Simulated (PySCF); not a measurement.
H₄F₄Ga₂N₂, singlet, at a GFN2-xTB geometry (such geometries of metal compounds can be far from the true shape); CAMB3LYP/STO-3G (PySCF).

PySCF was given this input:
```python
from pyscf import gto, scf, dft

mol = gto.M(
    atom='''
Ga    1.37827249   -0.04472846   -0.00935984
Ga   -1.37827249    0.04472846    0.00935984
N     0.04647022    1.43608524   -0.01979236
H     0.06017003    2.03189541   -0.84967820
H     0.07205032    2.05415564    0.79336359
F     2.25330853   -0.05244563    1.48518667
F     2.23161052   -0.09310143   -1.51564374
N    -0.04647022   -1.43608524    0.01979236
H    -0.07205032   -2.05415564   -0.79336359
H    -0.06017003   -2.03189541    0.84967820
F    -2.23161052    0.09310143    1.51564374
F    -2.25330853    0.05244563   -1.48518667
''',
    basis='sto-3g',
    verbose=4,
)

mf = dft.RKS(mol)
mf.xc = 'camb3lyp'
mf.grids.radi_method = dft.radi.mura_knowles
mf.kernel()
```

It wrote (shortened):

```
PySCF version 2.14.0

[INPUT] verbose = 4
[INPUT] num. atoms = 12
[INPUT] num. electrons = 116
[INPUT] charge = 0
[INPUT] spin (= nelec alpha-beta = 2S) = 0
[INPUT] symmetry False subgroup None
[INPUT] Mole.unit = angstrom
[INPUT] Symbol           X                Y                Z      unit          X                Y                Z       unit  Magmom
[INPUT]  1 Ga     1.378272490000  -0.044728460000  -0.009359840000 AA    2.604557531122  -0.084524539374  -0.017687534170 Bohr   0.0
[INPUT]  2 Ga    -1.378272490000   0.044728460000   0.009359840000 AA   -2.604557531122   0.084524539374   0.017687534170 Bohr   0.0
[INPUT]  3 N      0.046470220000   1.436085240000  -0.019792360000 AA    0.087815988748   2.713807795130  -0.037402139759 Bohr   0.0
[INPUT]  4 H      0.060170030000   2.031895410000  -0.849678200000 AA    0.113704877607   3.839725838661  -1.605659092013 Bohr   0.0
[INPUT]  5 H      0.072050320000   2.054155640000   0.793363590000 AA    0.136155371987   3.881791576831   1.499239902302 Bohr   0.0
[INPUT]  6 F      2.253308530000  -0.052445630000   1.485186670000 AA    4.258135995846  -0.099107877130   2.806596050155 Bohr   0.0
[INPUT]  7 F      2.231610520000  -0.093101430000  -1.515643740000 AA    4.217132699498  -0.175936204505  -2.864151571011 Bohr   0.0
[INPUT]  8 N     -0.046470220000  -1.436085240000   0.019792360000 AA   -0.087815988748  -2.713807795130   0.037402139759 Bohr   0.0
[INPUT]  9 H     -0.072050320000  -2.054155640000  -0.793363590000 AA   -0.136155371987  -3.881791576831  -1.499239902302 Bohr   0.0
[INPUT] 10 H     -0.060170030000  -2.031895410000   0.849678200000 AA   -0.113704877607  -3.839725838661   1.605659092013 Bohr   0.0
[INPUT] 11 F     -2.231610520000   0.093101430000   1.515643740000 AA   -4.217132699498   0.175936204505   2.864151571011 Bohr   0.0
[INPUT] 12 F     -2.253308530000   0.052445630000  -1.485186670000 AA   -4.258135995846   0.099107877130  -2.806596050155 Bohr   0.0

nuclear repulsion = 1158.89736473474
number of shells = 38
number of NR pGTOs = 210
number of NR cGTOs = 70
basis = sto-3g
ecp = {}

******** <class 'pyscf.dft.rks.RKS'> ********
method = RKS
initial guess = minao
damping factor = 0
level_shift factor = 0
DIIS = <class 'pyscf.scf.diis.CDIIS'>
diis_start_cycle = 1
diis_space = 8
diis_damp = 0
SCF conv_tol = 1e-09
SCF conv_tol_grad = None
SCF max_cycles = 50
direct_scf = True
direct_scf_tol = 1e-13
XC library pyscf.dft.libxc version 7.1.2
    S. Lehtola, C. Steigemann, M. J. T. Oliveira, and M. A. L. Marques,  SoftwareX 7, 1–5 (2018)
XC functionals = camb3lyp
    T. Yanai, D. P. Tew, and N. C. Handy,  Chem. Phys. Lett. 393, 51 (2004)
radial grids: Mura-Knowles [JCP 104, 9848 (1996); DOI:10.1063/1.471749] log3 quadrature radial grids
becke partition: Becke, JCP 88, 2547 (1988); DOI:10.1063/1.454033
pruning grids: <function nwchem_prune>
grids dens level: 3
symmetrized grids: False
atomic radii adjust function: <function treutler_atomic_radii_adjust>
small_rho_cutoff = 0
Set gradient conv threshold to 3.16228e-05
Initial guess from minao.
tot grids = 157688
init E= -4304.39425846084
  HOMO = -0.778728872987294  LUMO = -0.495937799231023  gap/eV = 7.69514
cycle= 1 E= -4308.09123510713  delta_E= -3.7  |g|= 0.766  |ddm|= 4.24
  HOMO = 0.280859736563504  LUMO = 0.28579781198437  gap/eV = 0.13437
cycle= 2 E= -4304.66261514395  delta_E= 3.43  |g|=  4.2  |ddm|= 7.23
  HOMO = 0.100737005337915  LUMO = 0.225407776571576  gap/eV = 3.39246
cycle= 3 E= -4308.47102722194  delta_E= -3.81  |g|= 0.254  |ddm|= 6.01
  HOMO = -0.00610780707776103  LUMO = 0.195705004663062  gap/eV = 5.49161
cycle= 4 E= -4308.49054582623  delta_E= -0.0195  |g|= 0.141  |ddm|= 0.559
  HOMO = -0.0470584472811778  LUMO = 0.18915446189837  gap/eV = 6.42768
cycle= 5 E= -4308.49672056659  delta_E= -0.00617  |g|= 0.0376  |ddm|=  0.2
  HOMO = -0.0581005813384196  LUMO = 0.190906015922601  gap/eV = 6.77581
cycle= 6 E= -4308.4972794516  delta_E= -0.000559  |g|= 0.0106  |ddm|= 0.0742
  HOMO = -0.0601651217711971  LUMO = 0.189704069802236  gap/eV = 6.79929
cycle= 7 E= -4308.49739539486  delta_E= -0.000116  |g|= 0.00314  |ddm|= 0.0509
  HOMO = -0.0596398859161223  LUMO = 0.189863042650784  gap/eV = 6.78932
cycle= 8 E= -4308.49742879208  delta_E= -3.34e-05  |g|= 0.00157  |ddm|= 0.0432
  HOMO = -0.0603462297680636  LUMO = 0.189834916288503  gap/eV = 6.80778
cycle= 9 E= -4308.4974320311  delta_E= -3.24e-06  |g|= 0.00021  |ddm|= 0.0134
  HOMO = -0.0603042247928194  LUMO = 0.189840001623376  gap/eV = 6.80677
cycle= 10 E= -4308.49743218358  delta_E= -1.52e-07  |g|= 8.29e-05  |ddm|= 0.00299
  HOMO = -0.0603167808765603  LUMO = 0.189843398111042  gap/eV = 6.80721
cycle= 11 E= -4308.49743221107  delta_E= -2.75e-08  |g|= 3.13e-05  |ddm|= 0.00121
  HOMO = -0.0603187089183913  LUMO = 0.189843702542733  gap/eV = 6.80727
cycle= 12 E= -4308.49743221568  delta_E= -4.61e-09  |g|= 9.9e-06  |ddm|= 0.000567
  HOMO = -0.0603167957141998  LUMO = 0.18984384246288  gap/eV = 6.80722
cycle= 13 E= -4308.49743221603  delta_E= -3.52e-10  |g|= 2.15e-06  |ddm|= 0.000155
  HOMO = -0.0603173939029414  LUMO = 0.189843675615022  gap/eV = 6.80723
Extra cycle  E= -4308.49743221603  delta_E= 9.09e-13  |g|= 1.17e-06  |ddm|= 1.05e-05
converged SCF energy = -4308.49743221603
```
